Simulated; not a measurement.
Species: C$_{2}$H$_{5}$NOSi, SMILES `N#CC[SiH2]O` (charge 0, multiplicity 1).

Problem. Give a relaxed geometry from CAM-B3LYP-D3(BJ)/def2-TZVPD.

Solution. This is not unique; one that fits is the end point of this relaxation (other conformers can exist; outside a Z-matrix the atoms follow the SMILES, hydrogens last).
Cartesian coordinates (Å) in one orientation:
```xyz
10

N     -0.750     1.350    -2.150
C     -0.899     0.608    -1.291
C     -0.989    -0.307    -0.173
Si     0.716    -0.510     0.628
O      1.326     0.951     1.041
H     -1.359    -1.276    -0.514
H     -1.695     0.083     0.561
H      1.576    -1.224    -0.337
H      0.560    -1.275     1.876
H      1.514     1.600     0.359
```
